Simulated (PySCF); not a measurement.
HAlClFSe, singlet, geometry from GFN2-xTB (such geometries of metal compounds can be far from the true shape).

PySCF was given this input:
```python
from pyscf import gto, scf, dft, solvent

mol = gto.M(
    atom='''
Al    0.07090545   -0.46661052    0.58425776
Cl    1.80408437   -1.49793956    0.54056999
F    -0.99924496   -0.70788691    1.82368913
Se   -0.61048183    1.07609139   -0.96889304
H    -1.84161832    1.31478426   -0.25587936
''',
    basis='6-31g',
    verbose=4,
)

mf = dft.RKS(mol)
mf.xc = 'm062x'
mf = mf.PCM()
mf.with_solvent.method = 'IEF-PCM'
mf.with_solvent.eps = 32.613
mf.with_solvent.vdw_scale = 1.0
mf.kernel()
mf.analyze()
```

### Question
What is the computed total energy (M062X/6-31G, IEF-PCM(methanol) (PySCF))?

### Answer
-3204.3034 Eh

### Question
Give the number of basis functions at the level M062X/6-31G, IEF-PCM(methanol).

### Answer
64

### Question
Give the nuclear repulsion energy at the level M062X/6-31G, IEF-PCM(methanol).

### Answer
369.5306 Eh

### Question
Give the HOMO-LUMO gap at the level M062X/6-31G, IEF-PCM(methanol).

### Answer
8.55 eV
